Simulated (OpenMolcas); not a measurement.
Pa4+: moving or changing the point charges

Pa4+ among 6 point charges of -0.5 e arranged as a tetragonal octahedron (D4h), 2.61 Å from the ion, with the axial distance 3.106 Å.
```
   2.6100    0.0000    0.0000  -0.50
   0.0000    2.6100    0.0000  -0.50
  -2.6100    0.0000    0.0000  -0.50
   0.0000   -2.6100    0.0000  -0.50
   0.0000    0.0000    3.1059  -0.50
   0.0000    0.0000   -3.1059  -0.50
```

```yaml
Program: OpenMolcas
Method: "SS-CASPT2, IPEA 0.25 Eh, imaginary shift 0.1 Eh (closed shells correlated: 6s 6p)"
Basis: ANO-RCC-VDZP [8s7p5d3f1g]
Scalar_Hamiltonian: DKH2, point nucleus
Active_space: 1 electron in 7 orbitals (5f)
State_averaging: 2S+1 = 2 odd, 7 roots
Spin-orbit_coupling: RASSI with atomic mean-field integrals over the reference wave functions
```

Runs around this geometry, states (labels of D4, the rotations of D4h). Energies in cm-1 above the lowest state or level, χT in cm3 K/mol.

```csv
R (Å),q (e),Ground state,First state of that spin,First gap with spin-orbit (degeneracies),Width of lowest J,χT at 300 K
2.61,-0.25,2E,2B1 180,"50 (2, 2)",267,0.790
2.61,-0.5,2E,2B1 130,"39 (2, 2)",566,0.756
2.88,-0.5,2E,2B1 190,"78 (2, 2)",383,0.780
3.13,-0.5,2E,2B1 220,"92 (2, 2)",312,0.788
```

Taking the width of the lowest J multiplet as R^-n, n = -ln(312 / 566) / ln(3.13 / 2.61) = 3.3 between the shortest and longest distance.

Scaling the charges by -0.25 / -0.5 = 0.50 scales the width of the lowest J multiplet by 267 / 566 = 0.47; with fixed orbitals a first-order splitting would follow the charge.

Point charges carry no covalency, so the field is a model and not that of real ligands. No measured value stands beside these numbers.

Timing: 4 timed runs behind this took 1.4 to 1.8 s of wall time each, on one thread of Arm Neoverse V1 or Arm Neoverse V2 (where recorded). Launch command: `OMP_NUM_THREADS=1 MOLCAS_MEM=2252 MOLCAS_PROJECT=a pymolcas a.inp > a.log`. Some hosts were shared, so the times are rough.
